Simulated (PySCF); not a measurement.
One of the candidates below gave these computed data.

All candidates are C7H7N3.

- Rotational structure: rotational constants A, B, C: 2.378, 1.146, 0.781 GHz [GFN2-xTB]
- Dipole: 2.96 D [PBE0/pcSseg-1]
- NMR, other nuclei: isotropic shieldings of nuclei other than C and H, by class: -208 (1 N), -163 (1 N), -64 (1 N) ppm [GIAO PBE0/pcSseg-1]
- 13C NMR: chemical shifts (computed TMS as zero) by class: 170.3 (1 C), 163.5 (1 C), 146.0 (1 C), 100.2 (1 C), 84.3 (1 C), 26.4 (1 C), 23.3 (1 C) ppm [GIAO PBE0/pcSseg-1]
- 1H NMR: chemical shifts (computed TMS as zero) by class: 3.43 (1 H), 3.07 (3 H), 2.95 (3 H) ppm [GIAO PBE0/pcSseg-1]

Gas-phase values; electronic properties from PySCF, density fitting. Levels stand in brackets. Geometry: GFN2-xTB; no solvent, vibrations or thermal averaging. NMR classes are plain means over equivalent atoms (diastereotopic ones count apart unless rotation or inversion swaps them), as if these changed places fast.

Question: Which candidate is it?
A. `Cc1cccc2nn[nH]c12`
B. `C#Cc1cnn(CC=C)n1`
C. `C#Cc1nc(C)nnc1C`
D. `Cc1nncc(C#N)c1C`
E. `Cc1ccc2cnnn2c1`

Answer: C. It is `C#Cc1nc(C)nnc1C`. Numbering: `[CH:1]#[C:2][c:3]1[n:4][c:5]([CH3:6])[n:7][n:8][c:9]1[CH3:10]`. Its formula, C7H7N3, gives 6 degrees of unsaturation: 1 ring and 5 π bonds in the structure found (Kekulé form). 7 carbons fall into 7 classes; from least to most shielded: substituted aromatic carbon [C5] (170.3 ppm), substituted aromatic carbon [C9] (163.5 ppm), substituted aromatic carbon [C3] (146.0 ppm), terminal alkyne carbon [C1] (100.2 ppm), alkyne carbon [C2] (84.3 ppm), benzylic-type carbon [C6] (26.4 ppm), benzylic-type carbon [C10] (23.3 ppm). Hydrogen classes from least to most shielded: 1 H on a terminal alkyne carbon, C1 (3.43 ppm), 3 H on a benzylic-type carbon, C6 (3.07 ppm), 3 H on a benzylic-type carbon, C10 (2.95 ppm). The other shieldings belong to: -208 ppm, pyridine-type nitrogen [N8]; -163 ppm, pyridine-type nitrogen [N7]; -64 ppm, pyridine-type nitrogen [N4]. By its constants the optimised geometry is an asymmetric top.

The others, at the same levels:
- `Cc1cccc2nn[nH]c12` fails: its computed 13C shifts are 149.3 (1 C), 139.5 (1 C), 131.8 (1 C), 128.4 (1 C), 124.4 (1 C), 123.2 (1 C), 20.0 (1 C) ppm, 1H shifts are 11.26 (1 H), 8.38 (1 H), 7.65 (1 H), 7.62 (1 H), 2.77 (3 H) ppm and rotational constant A is 2.221 GHz (against 2.378 GHz).
- `C#Cc1cnn(CC=C)n1` fails: its computed 13C shifts are 144.7 (1 C), 143.6 (1 C), 135.9 (1 C), 125.6 (1 C), 91.3 (1 C), 79.1 (1 C), 61.1 (1 C) ppm, 1H shifts are 7.75 (1 H), 6.44 (1 H), 5.69 (1 H), 5.53 (1 H), 5.04 (2 H), 2.91 (1 H) ppm and rotational constant A is 3.967 GHz (against 2.378 GHz).
- `Cc1nncc(C#N)c1C` fails: its computed 13C shifts are 163.6 (1 C), 155.1 (1 C), 142.8 (1 C), 121.4 (1 C), 115.7 (1 C), 23.9 (1 C), 19.6 (1 C) ppm, 1H shifts are 9.45 (1 H), 2.93 (3 H), 2.58 (3 H) ppm and dipole moment is 3.69 D (against 2.96 D).
- `Cc1ccc2cnnn2c1` fails: its computed 13C shifts are 139.7 (1 C), 131.3 (1 C), 129.8 (1 C), 128.9 (1 C), 127.3 (1 C), 123.4 (1 C), 21.3 (1 C) ppm, 1H shifts are 8.75 (1 H), 8.15 (1 H), 7.97 (1 H), 7.29 (1 H), 2.57 (3 H) ppm and rotational constant A is 3.611 GHz (against 2.378 GHz).

Each candidate is one conformer, not necessarily the lowest. Dipoles, sizes and rotational constants follow the conformer. The torsions of the flexible species, by atom-mapped SMILES:
- `[CH:1]#[C:2][c:3]1[cH:4][n:5][n:6]([CH2:7][CH:8]=[CH2:9])[n:10]1`: N5–N6–C7–C8 -101°, N6–C7–C8–C9 126°

Run times: 5 timed runs behind this (PBE0/pcSseg-1 NMR shielding; inputs of 17 atoms) took 40 s to 2.2 min of wall time each (median 64 s), on one thread of Arm Neoverse N1 or Arm Neoverse V1 (where recorded). Some hosts were shared with other jobs, which can slow a run.
